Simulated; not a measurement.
Values are calculated unless marked as measured or tabulated.
Species: Rn39+. Configuration: [Kr] 4d10 4f1 (the NIST ground configuration). Level of theory: Dirac Kohn-Sham, BLYP, spin-unpolarised, spherical densities, finite nucleus; open shells fill j = l - 1/2 first; Fermi nuclear charge, rms radius 5.6915 fm (a radial shooting solver on a logarithmic mesh with Libxc functionals).

Spin-orbit splittings of the eigenvalues, e(l+1/2) - e(l-1/2), with zeta = 2 splitting/(2l+1) and mean radii in bohr:

| shell | occ. | splitting (eV) | zeta (eV) | <r> j=l-1/2 | <r> j=l+1/2 |
|---|---|---|---|---|---|
| 2p | 6 | 2750 | 1833 | 0.05103 | 0.06046 |
| 3p | 6 | 629.8 | 419.9 | 0.1524 | 0.1690 |
| 3d | 10 | ? | ? | 0.1464 | 0.1514 |
| 4p | 6 | 187.4 | 124.9 | 0.3332 | 0.3604 |
| 4d | 10 | 38.04 | 15.22 | 0.3506 | 0.3582 |
| 4f | 1 | 10.97 | 3.135 | 0.3305 | 0.3338 |

Estimate the 3d splitting.

Answer. 131.9 eV (zeta = 52.75 eV).

Time and hardware: the calculation behind this took 0.15 s of wall time on one thread (processor not recorded).
